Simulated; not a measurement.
`C[N](C)[ZnH]` + `N[SiH](N)O` → `CO[SiH](N)N` + `C[NH][ZnH]`  (substitution at a C–N bond)

Program: an electronic-structure code. Geometries: PBE0-D4/def2-TZVP. ΔE: electronic, gas phase. CBS: MP2 limit from def2 TZ/QZ plus the TZ coupled-cluster correction, frozen cores. DFT in def2-TZVPP. B3LYP here is the variant with VWN-RPA as its local correlation; programs differ in this. Scalar relativity is left out up to krypton. Each species was taken in one conformer, which may not be the lowest.

Task: Is it downhill or uphill in electronic energy at CCSD(T)/CBS, and by how much? (Best estimate.)

Result: Computed: Uphill: ΔE = +27.9 kJ/mol.

Task: What do these levels give: r2SCAN-D4, ωB97M-V, PBE, r2SCAN, PBE0, B3LYP, HF/def2-TZVPP, CCSD/def2-TZVPP, CCSD(T)/def2-TZVPP, SCS-MP2/def2-QZVPP, MP2/CBS(def2), CCSD/CBS(def2)? (An estimate is asked.)

Result: Computed: r2SCAN-D4 27.5, ωB97M-V 24.7, PBE 28.3, r2SCAN 27.7, PBE0 27.2, B3LYP 22.4, HF/def2-TZVPP 14.9, CCSD/def2-TZVPP 26.2, CCSD(T)/def2-TZVPP 28.1, SCS-MP2/def2-QZVPP 27.5, MP2/CBS(def2) 32.3, CCSD/CBS(def2) 26.0 kJ/mol.

Largest T1 diagnostic among the species: 0.015.

In def2-TZVPP, CCSD(T) changes the Hartree–Fock value by +13.2 kJ/mol (the triples alone add +1.9 kJ/mol) and MP2 by +17.6 kJ/mol.

Wall times of runs on species here: PBE0-D4/def2-TZVP vibrational analysis (3 runs), 59 s to 2.7 min each. They ran on 2 to 4 threads of Arm Neoverse V2 or Intel Xeon Platinum 8581C (where recorded). Some shared hosts; development build.
